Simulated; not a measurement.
Results of a calculation; reference values are marked as such.
Ra XXVIII, 61 electrons, occupied as [Kr] 4d10 4f14 5s1. Code: a radial shooting solver on a logarithmic mesh with Libxc functionals. Model: scalar-relativistic Kohn-Sham, PBE, spin-polarised, spherical densities, finite nucleus; open shells are filled with parallel spins first (spin-orbit coupling, left out, can overturn this in heavy ions); Fermi nuclear charge, rms radius 5.7211 fm.

X-ray form factor f0, the Fourier transform of the density (f0(0) = 61):

| sin(theta)/lambda (1/angstrom) | f0 (electrons) |
|---|---|
| 0.05 | 60.889 |
| 0.1 | 60.558 |
| 0.15 | 60.012 |
| 0.2 | 59.261 |
| 0.25 | 58.319 |
| 0.3 | 57.199 |
| 0.4 | 54.504 |
| 0.5 | 51.337 |
| 0.6 | 47.870 |
| 0.8 | 40.672 |
| 1 | 33.950 |
| 1.25 | 27.064 |
| 1.5 | 22.081 |
| 2 | 16.456 |

The run behind this took 0.33 s of wall time on one thread (processor not recorded).
